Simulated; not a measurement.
Reactions of CH6OSi, SMILES `C[SiH2]O`.

Gas-phase electronic energies from the program, PBE0-D4/def2-TZVP geometries. CCSD(T)/CBS adds triple-zeta CCSD(T) − MP2 to the extrapolated MP2 energy (def2 sets, frozen cores). This one scheme is used for every species. DFT in def2-TZVPP. B3LYP here is the variant with VWN-RPA as its local correlation; programs differ in this. For Br, Se outer-core shells are correlated without core-valence functions, which leaves a few kJ/mol of doubt a bond. Scalar relativity is left out up to krypton. One conformer a species, not always the lowest.

```json
{"reaction": "`C[SiH2]O` + `[SiH3][O][AlH][Br]` → `C[SiH](O)O[SiH3]` + `[AlH2][Br]`", "CCSD/CBS(def2) (kJ/mol)": "28", "PBE0-D4 (kJ/mol)": "26", "B3LYP-D4 (kJ/mol)": "28", "CCSD(T)/CBS(def2) (kJ/mol)": "29"}
{"reaction": "`C[SiH2]O` + `[SiH3]S` → `O[SiH2]S[SiH3]` + CH₄", "CCSD/CBS(def2) (kJ/mol)": "-77", "PBE0-D4 (kJ/mol)": "-82", "B3LYP-D4 (kJ/mol)": "-81", "CCSD(T)/CBS(def2) (kJ/mol)": "-80"}
{"reaction": "`C[SiH2]O` + `CC(=S)C(C)F` → `C[SiH2]C(C)=S` + `CC(O)F`", "CCSD/CBS(def2) (kJ/mol)": "116", "PBE0-D4 (kJ/mol)": "104", "B3LYP-D4 (kJ/mol)": "109", "CCSD(T)/CBS(def2) (kJ/mol)": "115"}
{"reaction": "`C[SiH2]O` + `F[SiH2]Cl` → `C[SiH2][SiH](F)Cl` + H₂O", "CCSD/CBS(def2) (kJ/mol)": "97", "PBE0-D4 (kJ/mol)": "77", "B3LYP-D4 (kJ/mol)": "91", "CCSD(T)/CBS(def2) (kJ/mol)": "93"}
{"reaction": "`C[SiH2]O` + `FB(F)[SeH]` → `C[Se]B(F)F` + `O[SiH3]`", "CCSD/CBS(def2) (kJ/mol)": "50", "PBE0-D4 (kJ/mol)": "51", "B3LYP-D4 (kJ/mol)": "48", "CCSD(T)/CBS(def2) (kJ/mol)": "49"}
{"reaction": "`C[SiH2]O` + `C=C(O)F` → `C=C(F)O[SiH2]C` + H₂O", "CCSD/CBS(def2) (kJ/mol)": "-6", "PBE0-D4 (kJ/mol)": "-3", "B3LYP-D4 (kJ/mol)": "-6", "CCSD(T)/CBS(def2) (kJ/mol)": "-7"}
{"reaction": "`C[SiH2]O` + `COCS` → `O[SiH2]OCS` + `CC`", "CCSD/CBS(def2) (kJ/mol)": "-149", "PBE0-D4 (kJ/mol)": "-141", "B3LYP-D4 (kJ/mol)": "-146", "CCSD(T)/CBS(def2) (kJ/mol)": "-148"}
{"reaction": "`C[SiH2]O` + `CN[SiH](C)O` → `C[SiH](O)N[SiH2]O` + `CC`", "CCSD/CBS(def2) (kJ/mol)": "-114", "PBE0-D4 (kJ/mol)": "-109", "B3LYP-D4 (kJ/mol)": "-112", "CCSD(T)/CBS(def2) (kJ/mol)": "-114"}
{"reaction": "`C[SiH2]O` + `O[Si](O)(O)O` → `O[SiH2]O[Si](O)(O)O` + CH₄", "CCSD/CBS(def2) (kJ/mol)": "-138", "PBE0-D4 (kJ/mol)": "-129", "B3LYP-D4 (kJ/mol)": "-142", "CCSD(T)/CBS(def2) (kJ/mol)": "-137"}
{"reaction": "`C[SiH2]O` + `CN[SiH3]` → `C[SiH2]N(C)[SiH3]` + H₂O", "CCSD/CBS(def2) (kJ/mol)": "32", "PBE0-D4 (kJ/mol)": "30", "B3LYP-D4 (kJ/mol)": "33", "CCSD(T)/CBS(def2) (kJ/mol)": "28"}
```

Largest T1 diagnostic: 0.014, for `C[SiH2]C(C)=S`.

Wall times of runs on species here (3 to 16 atoms): PBE0-D4/def2-TZVPP single point (27 runs), 0.2 to 10 s each on 2 to 4 threads, plus one NVIDIA H100 GPU for 6 of the runs; B3LYP-D4/def2-TZVPP single point (27 runs), 0.25 to 9.6 s each on 2 to 4 threads, plus one NVIDIA H100 GPU for 6 of the runs; CCSD(T)/def2-TZVPP single point (27 runs), 0.3 s to 5.6 min each on 2 to 4 threads, plus one NVIDIA H100 GPU for 8 of the runs; PBE0-D4/def2-TZVP relaxation (27 runs), 0.8 s to 2.4 min each on 2 to 4 threads, plus one NVIDIA H100 GPU for 6 of the runs; PBE0-D4/def2-TZVP vibrational analysis (18 runs), 0.8 s to 4.1 min each on 2 to 4 threads, plus one NVIDIA H100 GPU for one of the runs. They ran on various AMD EPYC, Arm Neoverse and Intel Xeon processors (where recorded). Some hosts and some GPUs were shared with other jobs. The program was a development build.
